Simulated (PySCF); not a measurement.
Dipole moment (D) of eight silicon and germanium compounds: PBE beside CAM-B3LYP, computed with PySCF for isolated molecules in the bases named; differences from unrounded values. The eight are the first of their class met in an unordered collection, after screening for sound electronic states; none was chosen by its value, except that the dipole had to exceed 0.05 D. Each molecule has one DFT geometry for both levels.

```json
[
 {"molecule": "C₃H₄O₂Si, SMILES O=C1O[SiH2]C=C1", "basis": "def2-TZVP", "CAM-B3LYP": "4.59"},
 {"molecule": "C3H6OSi, SMILES O=C1CC[SiH2]1", "basis": "def2-TZVP", "CAM-B3LYP": "2.94"},
 {"molecule": "CH₆BClOSi, SMILES O([SiH3])B(Cl)C", "basis": "def2-TZVP", "CAM-B3LYP": "2.40"},
 {"molecule": "disilanyl(ethenyl)silane (C2H10Si3), SMILES [SiH3][SiH2][SiH2]C=C", "basis": "def2-TZVP", "CAM-B3LYP": "0.66"},
 {"molecule": "chloro(disilanyl)silane (ClH7Si3), SMILES [SiH3][SiH2][SiH2]Cl", "basis": "def2-TZVP", "CAM-B3LYP": "1.48"},
 {"molecule": "F2H4OSi2, SMILES F[SiH](F)O[SiH3]", "basis": "def2-TZVP", "CAM-B3LYP": "1.64"},
 {"molecule": "C3H13NSi2, SMILES C(NC)([SiH3])([SiH3])C", "basis": "def2-TZVP", "CAM-B3LYP": "1.59"},
 {"molecule": "Se(OH)(GeH3) (GeH₄OSe), SMILES O[Se][GeH3]", "basis": "def2-TZVPD", "CAM-B3LYP": "1.85"}
]
```

Question: Estimate the PBE values and say how PBE differs from CAM-B3LYP over the set. (Estimate from the structure and the level; the computed values follow.)

Answer: 
```json
[
 {"molecule": "C₃H₄O₂Si, SMILES O=C1O[SiH2]C=C1", "PBE": "4.21", "difference": "-0.38"},
 {"molecule": "C3H6OSi, SMILES O=C1CC[SiH2]1", "PBE": "2.62", "difference": "-0.32"},
 {"molecule": "CH₆BClOSi, SMILES O([SiH3])B(Cl)C", "PBE": "2.23", "difference": "-0.17"},
 {"molecule": "disilanyl(ethenyl)silane (C2H10Si3), SMILES [SiH3][SiH2][SiH2]C=C", "PBE": "0.70", "difference": "0.03"},
 {"molecule": "chloro(disilanyl)silane (ClH7Si3), SMILES [SiH3][SiH2][SiH2]Cl", "PBE": "1.28", "difference": "-0.19"},
 {"molecule": "F2H4OSi2, SMILES F[SiH](F)O[SiH3]", "PBE": "1.53", "difference": "-0.12"},
 {"molecule": "C3H13NSi2, SMILES C(NC)([SiH3])([SiH3])C", "PBE": "1.63", "difference": "0.04"},
 {"molecule": "Se(OH)(GeH3) (GeH₄OSe), SMILES O[Se][GeH3]", "PBE": "1.59", "difference": "-0.26"}
]
```
PBE lies below CAM-B3LYP in 6 and above it in 2 of the eight; the mean signed difference is -0.17 and the largest -0.38 D.
